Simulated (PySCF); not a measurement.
**Th(84+): ionisation energy**

Th(84+) [He] 2s2 2p2 (3P) → Th(85+) [He] 2s2 2p1 (2P), as a difference of total energies. Calculation: PySCF 2.14, in an uncontracted even-tempered set (18 s from 71 bohr⁻², ratio 2.2; 13 p from 93 bohr⁻², ratio 2.2; 5 d from 340 bohr⁻², ratio 2.4; 5 f from 510 bohr⁻², ratio 2.4; 4 g from 760 bohr⁻², ratio 2.4); the spin-free X2C one-electron Hamiltonian (Gaussian nucleus). Correlated levels: nothing frozen; virtual orbitals above 40 to 60 times the deepest correlated orbital energy dropped. The calculations carry no spin-orbit coupling.

```tsv
method	ionisation energy (eV)
UHF	26943.4
LDA	26932.0
PBE	26940.4
PBE0	26941.4
r2SCAN	26948.9
BLYP	26942.9
MN15	26948.0
MP2 (all electrons)	26943.8
SCS-MP2 (all electrons)	26943.5
```

Spin-orbit coupling is strong in these open shells (close to jj coupling). The scalar numbers leave it out and a first-order estimate fails, so it can dominate the gap to the real levels.

For this ion Breit and QED terms and the two-electron picture change, all absent here, outweigh the differences among the correlated methods.

For comparison: 29410 ± 200 eV (theoretical estimate listed by NIST; NIST Atomic Spectra Database, ionization energies).
